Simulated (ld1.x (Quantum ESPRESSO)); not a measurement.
**Th (Z = 90): TM pseudisation with LDA (PZ), scalar-relativistic reference atom.**

ld1.x (Quantum ESPRESSO) 7.5 was run on this input:

```
&input
   title='Th', zed=90., rel=1, dft='PZ', iswitch=3,
   config='[Rn] 5f0 6d2 7s1 7p1',
   nld=4, rlderiv=3.05, eminld=-5.0, emaxld=5.0, deld=0.02
 /
 &inputp
   pseudotype=2, tm=.true., lloc=0,
   nlcc=.true.,
   file_pseudopw='Th.UPF', file_wfcaegen='ae.wfc', file_wfcncgen='nc.wfc', file_beta='beta', file_chi='chi'
 /
4
6P  2  1   6.00   0.00  1.80  1.80  0.0
6D  3  2   2.00   0.00  2.80  2.80  0.0
5F  4  3   0.00   0.00  0.40  0.40  0.0
6S  1  0   2.00   0.00  2.50  2.50  0.0
 &test
   configts(1)='5f0 6s2 6p6 6d2 7s1 7p1'
 /
```

Command:

```bash
ld1.x < Th.in > Th.out
```

Resulting log (shortened: banner, matrices, multipoles, cross overlaps and the repeated all-electron block are left out):

```
Program LD1 v.7.5
     --------------------------- All-electron run ----------------------------

     Th
     scalar relativistic calculation

     atomic number is 90.00
     dft =PZ   lsd =0 sic =0 latt =0  beta=0.20 tr2=1.0E-14
     Exchange-correlation= PZ
                           (   1   1   0   0   0   0   0)
     mesh =1289 r(mesh) =  99.50325 a.u. xmin = -7.00 dx = 0.01250
     1 Ry =  13.60569312 eV, c = 137.03599908

     n l     nl                  e(Ry)          e(Ha)          e(eV)
     1 0     1S 1( 2.00)     -8083.5830     -4041.7915   -109982.7497
     2 0     2S 1( 2.00)     -1499.1390      -749.5695    -20396.8248
     2 1     2P 1( 6.00)     -1254.4359      -627.2179    -17067.4693
     3 0     3S 1( 2.00)      -375.7824      -187.8912     -5112.7794
     3 1     3P 1( 6.00)      -307.5046      -153.7523     -4183.8127
     4 0     4S 1( 2.00)       -94.4925       -47.2463     -1285.6361
     4 1     4P 1( 6.00)       -72.1758       -36.0879      -982.0021
     3 2     3D 1(10.00)      -246.3370      -123.1685     -3351.5854
     5 0     5S 1( 2.00)       -20.9249       -10.4625      -284.6980
     5 1     5P 1( 6.00)       -14.1030        -7.0515      -191.8812
     4 2     4D 1(10.00)       -49.0793       -24.5396      -667.7574
     6 0     6S 1( 2.00)        -3.4899        -1.7450       -47.4826
     5 2     5D 1(10.00)        -6.7839        -3.3919       -92.2995
     4 3     4F 1(14.00)       -24.3332       -12.1666      -331.0704
     6 1     6P 1( 6.00)        -1.8203        -0.9102       -24.7671
     5 3     5F 1( 0.00)        -0.3880        -0.1940        -5.2793
     6 2     6D 1( 2.00)        -0.3123        -0.1561        -4.2486
     7 0     7S 1( 1.00)        -0.3965        -0.1982        -5.3940
     7 1     7P 1( 1.00)        -0.1441        -0.0721        -1.9607

     final scf error:  4.3E-15 reached in  30 iterations

     Etot =  -52868.286025 Ry,  -26434.143013 Ha, -719309.675601 eV

     Ekin =   61681.265405 Ry,   30840.632703 Ha,  839216.368541 eV
     Encl = -133407.409073 Ry,  -66703.704536 Ha,-1815100.268177 eV
     Eh   =   19738.153211 Ry,    9869.076605 Ha,  268551.255397 eV
     Exc  =    -880.295569 Ry,    -440.147784 Ha,  -11977.031363 eV

     normalization and overlap integrals

     s(1S/1S) =  1.000000  <r> =   0.0141  <r2> =    0.0003  r(max) =   0.0084
     s(2S/2S) =  1.000000  <r> =   0.0592  <r2> =    0.0042  r(max) =   0.0498
     s(2P/2P) =  1.000000  <r> =   0.0549  <r2> =    0.0037  r(max) =   0.0423
     s(3S/3S) =  1.000000  <r> =   0.1528  <r2> =    0.0267  r(max) =   0.1405
     s(3P/3P) =  1.000000  <r> =   0.1566  <r2> =    0.0285  r(max) =   0.1441
     s(4S/4S) =  1.000000  <r> =   0.3318  <r2> =    0.1242  r(max) =   0.3167
     s(4P/4P) =  1.000000  <r> =   0.3567  <r2> =    0.1445  r(max) =   0.3371
     s(3D/3D) =  1.000000  <r> =   0.1422  <r2> =    0.0236  r(max) =   0.1165
     s(5S/5S) =  1.000000  <r> =   0.6967  <r2> =    0.5425  r(max) =   0.6621
     s(5P/5P) =  1.000000  <r> =   0.7847  <r2> =    0.6911  r(max) =   0.7318
     s(4D/4D) =  1.000000  <r> =   0.3709  <r2> =    0.1583  r(max) =   0.3371
     s(6S/6S) =  1.000000  <r> =   1.5306  <r2> =    2.6146  r(max) =   1.4017
     s(5D/5D) =  1.000000  <r> =   0.9291  <r2> =    0.9803  r(max) =   0.8396
     s(4F/4F) =  1.000000  <r> =   0.3703  <r2> =    0.1610  r(max) =   0.2975
     s(6P/6P) =  1.000000  <r> =   1.8720  <r2> =    3.9382  r(max) =   1.6698
     s(5F/5F) =  1.000000  <r> =   1.5828  <r2> =    3.1192  r(max) =   1.1476
     s(6D/6D) =  1.000000  <r> =   3.0461  <r2> =   10.8739  r(max) =   2.3993
     s(7S/7S) =  1.000000  <r> =   3.9557  <r2> =   17.6234  r(max) =   3.4476
     s(7P/7P) =  1.000000  <r> =   5.6529  <r2> =   36.3194  r(max) =   4.7716

     ------------------------ End of All-electron run ------------------------

     --------------------- Generating NC pseudopotential ---------------------

      Generating local pot.: lloc=0, matching radius rcloc =   2.5000

      Computing core charge for nlcc:

       r > 1.25 : true rho core
       r < 1.25 : rho core = a sin(br)/r    a=  14.90  b=   2.15

      Integrated core pseudo-charge :  12.98

      Wfc   6P  rcut= 1.822  Using Troullier-Martins method

      Wfc   6D  rcut= 2.788  Using Troullier-Martins method

      Wfc   5F  rcut= 0.397  Using Troullier-Martins method

     ------------------- End of pseudopotential generation -------------------

     Computing logarithmic derivative in   3.06167

       Warning: n=4, l=3 expected 0 nodes, found 1
       Setting wfc to zero for this iteration
       (This warning will only be printed once per wavefunction)

     Computing logarithmic derivative in   3.06167
     Computing the partial wave expansion
       no projector for channel:   0
     R is outside the sphere for l=    1 j= 0.00
     R is outside the sphere for l=    2 j= 0.00
     R is outside the sphere for l=    3 j= 0.00

     ---------------------- Testing the pseudopotential ----------------------

     Th
     scalar relativistic calculation

     atomic number is 90.00   valence charge is 12.00
     dft =PZ   lsd =0 sic =0 latt =0  beta=0.20 tr2=1.0E-14
     mesh =1289 r(mesh) =  99.50325 xmin = -7.00 dx = 0.01250

     n l     nl             e AE (Ry)        e PS (Ry)    De AE-PS (Ry)
     4 3     5F   1( 0.00)       -0.38802       -0.38802        0.00000
     1 0     6S   1( 2.00)       -3.48991       -3.34835       -0.14156  !
     2 1     6P   1( 6.00)       -1.82035       -1.68069       -0.13965  !
     3 2     6D   1( 2.00)       -0.31227       -0.20065       -0.11162  !
     2 0     7S   1( 1.00)       -0.39645       -0.45393        0.05748  !
     3 1     7P   1( 1.00)       -0.14411       -0.09532       -0.04879  !

     eps = 7.9E-15  iter = 18

     Etot =  -52868.286025 Ry,  -26434.143013 Ha, -719309.675601 eV
     Etotps =   -89.649348 Ry,     -44.824674 Ha,   -1219.741514 eV

     Ekin =      15.742810 Ry,       7.871405 Ha,     214.191841 eV
     Encl =    -134.071434 Ry,     -67.035717 Ha,   -1824.134790 eV
     Ehrt =      55.414439 Ry,      27.707219 Ha,     753.951846 eV
     Ecxc =     -29.905628 Ry,     -14.952814 Ha,    -406.886795 eV
     (Ecc =     -18.198269 Ry,      -9.099135 Ha,    -247.600065 eV)
     Epseu=       3.170466 Ry,       1.585233 Ha,      43.136384 eV

     ---------------------- End of pseudopotential test ----------------------
```

A Bessel basis up to 400 Ry misses an occupied level by 0.09 Ry, so cutoffs and ghosts were not judged. The potential misses its own reference levels by up to 1.9 eV, so it is not fit for use. ld1.x takes every shell without a wave as core, so the model core holds the 7p, 7s electrons as well and exchange and correlation see them twice. This cancels in the reference configuration, but the file is broken for other ones, and its errors say nothing about a proper core correction. The 5f radius (0.40 bohr) lies inside the outermost node of the all-electron wave (0.46 bohr), which a nodeless pseudo-wave cannot match soundly.

Generation and configuration tests took about 9.1 s on one core of a shared server CPU.

Transferability test of the new file with ld1.x, input:

```
&input
   title='Th', zed=90., rel=1, dft='PZ', iswitch=2,
   config='[Rn] 5f0 6d2 7s1 7p1'
 /
 &test
   file_pseudo='Th.UPF', nconf=10,
   configts(1)='5f0 6s2 6p6 6d2 7s1 7p1',
   configts(2)='5f0 6s2 6p6 6d2 7s2 7p0',
   configts(3)='5f0 6s2 6p6 6d2 7s1 7p0',
   configts(4)='5f0 6s2 6p6 6d2 7s0 7p0',
   configts(5)='5f0 6s2 6p6 6d2 7s0 7p2',
   configts(6)='5f0 6s2 6p6 6d1 7s2 7p1',
   configts(7)='5f0 6s2 6p6 6d1 7s0 7p0',
   configts(8)='5f1 6s2 6p6 6d1 7s2 7p0',
   configts(9)='5f0 6s2 6p6 6d2 7s1 7p1', lsdts(9)=1,
   configts(10)='5f0 6s2 6p6 6d2 7s2 7p0', lsdts(10)=1
 /
```

```bash
ld1.x < Th.test.in > Th.test.out
```

Pseudopotential blocks of its output, shortened (energy terms left out; the distinct warnings before each block abridged to one line each):

```
     Warning: n=4, l=3 expected 0 nodes, found 1
     ---------------------- Testing the pseudopotential ----------------------

     n l     nl             e AE (Ry)        e PS (Ry)    De AE-PS (Ry)
     4 3     5F   1( 0.00)       -0.38802       -0.38802        0.00000
     1 0     6S   1( 2.00)       -3.48991       -3.34835       -0.14156  !
     2 1     6P   1( 6.00)       -1.82035       -1.68069       -0.13965  !
     3 2     6D   1( 2.00)       -0.31227       -0.20065       -0.11162  !
     2 0     7S   1( 1.00)       -0.39645       -0.45393        0.05748  !
     3 1     7P   1( 1.00)       -0.14411       -0.09532       -0.04879  !

     eps = 9.2E-15  iter = 18

     Etot =  -52868.286026 Ry,  -26434.143013 Ha, -719309.675602 eV
     Etotps =   -89.649347 Ry,     -44.824674 Ha,   -1219.741509 eV

     ---------------------- End of pseudopotential test ----------------------

          ---------------------- Testing the pseudopotential ----------------------

     n l     nl             e AE (Ry)        e PS (Ry)    De AE-PS (Ry)
     4 3     5F   1( 0.00)       -0.29307       -0.29307        0.00000
     1 0     6S   1( 2.00)       -3.39292       -3.19208       -0.20084  !
     2 1     6P   1( 6.00)       -1.72545       -1.54262       -0.18282  !
     3 2     6D   1( 2.00)       -0.23603       -0.10333       -0.13270  !
     2 0     7S   1( 2.00)       -0.33612       -0.35223        0.01611  !
     3 1     7P   1( 0.00)       -0.09826       -0.04911       -0.04915  !

     eps = 5.5E-15  iter = 15

     Etot =  -52868.530616 Ry,  -26434.265308 Ha, -719313.003428 eV
     Etotps =   -89.979804 Ry,     -44.989902 Ha,   -1224.237604 eV
     dEtot_ae =      -0.244591 Ry
     dEtot_ps =      -0.330457 Ry,   Delta E=       0.085866 Ry

     ---------------------- End of pseudopotential test ----------------------

          ---------------------- Testing the pseudopotential ----------------------

     n l     nl             e AE (Ry)        e PS (Ry)    De AE-PS (Ry)
     4 3     5F   1( 0.00)       -0.73691       -0.73691        0.00000
     1 0     6S   1( 2.00)       -3.83927       -3.68248       -0.15679  !
     2 1     6P   1( 6.00)       -2.16959       -2.01469       -0.15490  !
     3 2     6D   1( 2.00)       -0.64933       -0.52412       -0.12521  !
     2 0     7S   1( 1.00)       -0.71419       -0.77686        0.06267  !
     3 1     7P   1( 0.00)       -0.41514       -0.36893       -0.04621  !

     eps = 9.9E-15  iter = 20

     Etot =  -52868.009188 Ry,  -26434.004594 Ha, -719305.909038 eV
     Etotps =   -89.422648 Ry,     -44.711324 Ha,   -1216.657102 eV
     dEtot_ae =       0.276837 Ry
     dEtot_ps =       0.226700 Ry,   Delta E=       0.050138 Ry

     ---------------------- End of pseudopotential test ----------------------

          ---------------------- Testing the pseudopotential ----------------------

     n l     nl             e AE (Ry)        e PS (Ry)    De AE-PS (Ry)
     4 3     5F   1( 0.00)       -1.24217       -1.24217        0.00000
     1 0     6S   1( 2.00)       -4.34841       -4.28074       -0.06767  !
     2 1     6P   1( 6.00)       -2.67314       -2.58198       -0.09116  !
     3 2     6D   1( 2.00)       -1.11047       -1.02431       -0.08616  !
     2 0     7S   1( 0.00)       -1.12429       -1.27972        0.15543  !
     3 1     7P   1( 0.00)       -0.76441       -0.75843       -0.00598  !

     eps = 2.5E-15  iter = 15

     Etot =  -52867.091889 Ry,  -26433.545945 Ha, -719293.428548 eV
     Etotps =   -88.400422 Ry,     -44.200211 Ha,   -1202.749009 eV
     dEtot_ae =       1.194136 Ry
     dEtot_ps =       1.248926 Ry,   Delta E=      -0.054789 Ry

     ---------------------- End of pseudopotential test ----------------------

          ---------------------- Testing the pseudopotential ----------------------

     n l     nl             e AE (Ry)        e PS (Ry)    De AE-PS (Ry)
     4 3     5F   1( 0.00)       -0.47503       -0.47503        0.00000
     1 0     6S   1( 2.00)       -3.57903       -3.50953       -0.06950  !
     2 1     6P   1( 6.00)       -1.90690       -1.81722       -0.08968  !
     3 2     6D   1( 2.00)       -0.38026       -0.29255       -0.08771  !
     2 0     7S   1( 0.00)       -0.44817       -0.55178        0.10361  !
     3 1     7P   1( 2.00)       -0.18014       -0.13386       -0.04628  !

     eps = 6.0E-15  iter = 25

     Etot =  -52868.025781 Ry,  -26434.012890 Ha, -719306.134795 eV
     Etotps =   -89.261413 Ry,     -44.630707 Ha,   -1214.463397 eV
     dEtot_ae =       0.260245 Ry
     dEtot_ps =       0.387934 Ry,   Delta E=      -0.127690 Ry

     ---------------------- End of pseudopotential test ----------------------

          ---------------------- Testing the pseudopotential ----------------------

     n l     nl             e AE (Ry)        e PS (Ry)    De AE-PS (Ry)
     4 3     5F   1( 0.00)       -0.47022       -0.47022        0.00000
     1 0     6S   1( 2.00)       -3.57634       -3.33902       -0.23732  !
     2 1     6P   1( 6.00)       -1.89800       -1.68892       -0.20908  !
     3 2     6D   1( 1.00)       -0.36034       -0.20921       -0.15112  !
     2 0     7S   1( 2.00)       -0.42557       -0.45068        0.02511  !
     3 1     7P   1( 1.00)       -0.15652       -0.09512       -0.06140  !

     eps = 8.7E-15  iter = 21

     Etot =  -52868.360694 Ry,  -26434.180347 Ha, -719310.691517 eV
     Etotps =   -89.896708 Ry,     -44.948354 Ha,   -1223.107016 eV
     dEtot_ae =      -0.074668 Ry
     dEtot_ps =      -0.247360 Ry,   Delta E=       0.172692 Ry

     ---------------------- End of pseudopotential test ----------------------

          ---------------------- Testing the pseudopotential ----------------------

     n l     nl             e AE (Ry)        e PS (Ry)    De AE-PS (Ry)
     4 3     5F   1( 0.00)       -1.92221       -1.92221        0.00000
     1 0     6S   1( 2.00)       -5.03634       -4.95352       -0.08283  !
     2 1     6P   1( 6.00)       -3.33939       -3.23719       -0.10220  !
     3 2     6D   1( 1.00)       -1.69628       -1.60489       -0.09139  !
     2 0     7S   1( 0.00)       -1.62433       -1.84381        0.21948  !
     3 1     7P   1( 0.00)       -1.19248       -1.20857        0.01610  !

     eps = 9.0E-16  iter = 12

     Etot =  -52865.693292 Ry,  -26432.846646 Ha, -719274.399663 eV
     Etotps =   -87.090898 Ry,     -43.545449 Ha,   -1184.932033 eV
     dEtot_ae =       2.592734 Ry
     dEtot_ps =       2.558449 Ry,   Delta E=       0.034284 Ry

     ---------------------- End of pseudopotential test ----------------------

          Warning: convergence not achieved
     Warning: n=1, l=0 expected 0 nodes, found 1
     Warning: n=2, l=0 expected 1 nodes, found 0
     Warning: n=2, l=1 expected 0 nodes, found 1
     ---------------------- Testing the pseudopotential ----------------------

     n l     nl             e AE (Ry)        e PS (Ry)    De AE-PS (Ry)
     4 3     5F   1( 1.00)       -0.10362       -0.10362        0.00000
     1 0     6S   1( 2.00)       -3.20142       -0.01652       -3.18490  !
     2 1     6P   1( 6.00)       -1.58339       -0.02593       -1.55746  !
     3 2     6D   1( 1.00)       -0.18356       -0.00000       -0.18356  !
     2 0     7S   1( 2.00)       -0.31123       -0.00001       -0.31122  !
     3 1     7P   1( 0.00)       -0.09216       -0.09216        0.00000

     eps = 3.6E-04  iter =201

     Etot =  -52868.519777 Ry,  -26434.259889 Ha, -719312.855954 eV
     Etotps =   -22.436132 Ry,     -11.218066 Ha,    -305.259131 eV
     dEtot_ae =      -0.233752 Ry
     dEtot_ps =      67.213215 Ry,   Delta E=     -67.446967 Ry

     ---------------------- End of pseudopotential test ----------------------

          ---------------------- Testing the pseudopotential ----------------------

     n l     nl             e AE (Ry)        e PS (Ry)    De AE-PS (Ry)
     4 3     5F   1( 0.00)       -0.38895       -0.38895        0.00000
     1 0     6S   1( 1.00)       -3.48930       -3.34852       -0.14078  !
     2 1     6P   1( 3.00)       -1.82958       -1.68963       -0.13995  !
     3 2     6D   1( 2.00)       -0.33904       -0.22259       -0.11645  !
     2 0     7S   1( 1.00)       -0.42626       -0.47509        0.04882  !
     3 1     7P   1( 1.00)       -0.16347       -0.10708       -0.05639  !
     4 3     5F   2( 0.00)       -0.35255       -0.35255        0.00000
     1 0     6S   2( 1.00)       -3.45748       -3.31313       -0.14435  !
     2 1     6P   2( 3.00)       -1.77621       -1.63607       -0.14014  !
     3 2     6D   2( 0.00)       -0.23853       -0.14448       -0.09405  !
     2 0     7S   2( 0.00)       -0.31129       -0.39793        0.08664  !
     3 1     7P   2( 0.00)       -0.07900       -0.06564       -0.01336  !

     eps = 4.9E-15  iter = 22

     Etot =  -52868.373610 Ry,  -26434.186805 Ha, -719310.867254 eV
     Etotps =   -89.717022 Ry,     -44.858511 Ha,   -1220.662270 eV
     dEtot_ae =      -0.087585 Ry
     dEtot_ps =      -0.067675 Ry,   Delta E=      -0.019910 Ry

     ---------------------- End of pseudopotential test ----------------------

          ---------------------- Testing the pseudopotential ----------------------

     n l     nl             e AE (Ry)        e PS (Ry)    De AE-PS (Ry)
     4 3     5F   1( 0.00)       -0.30015       -0.30015        0.00000
     1 0     6S   1( 1.00)       -3.39954       -3.19459       -0.20495  !
     2 1     6P   1( 3.00)       -1.74001       -1.55179       -0.18822  !
     3 2     6D   1( 2.00)       -0.25713       -0.11720       -0.13992  !
     2 0     7S   1( 1.00)       -0.35313       -0.36459        0.01145  !
     3 1     7P   1( 0.00)       -0.10606       -0.05374       -0.05232  !
     4 3     5F   2( 0.00)       -0.27460       -0.27460        0.00000
     1 0     6S   2( 1.00)       -3.37481       -3.17303       -0.20178  !
     2 1     6P   2( 3.00)       -1.69917       -1.51650       -0.18266  !
     3 2     6D   2( 0.00)       -0.20485       -0.07692       -0.12793  !
     2 0     7S   2( 1.00)       -0.31135       -0.32740        0.01605  !
     3 1     7P   2( 0.00)       -0.08681       -0.03958       -0.04722  !

     eps = 6.7E-15  iter = 16

     Etot =  -52868.556598 Ry,  -26434.278299 Ha, -719313.356929 eV
     Etotps =   -90.000005 Ry,     -45.000003 Ha,   -1224.512456 eV
     dEtot_ae =      -0.270573 Ry
     dEtot_ps =      -0.350658 Ry,   Delta E=       0.080086 Ry

     ---------------------- End of pseudopotential test ----------------------
```
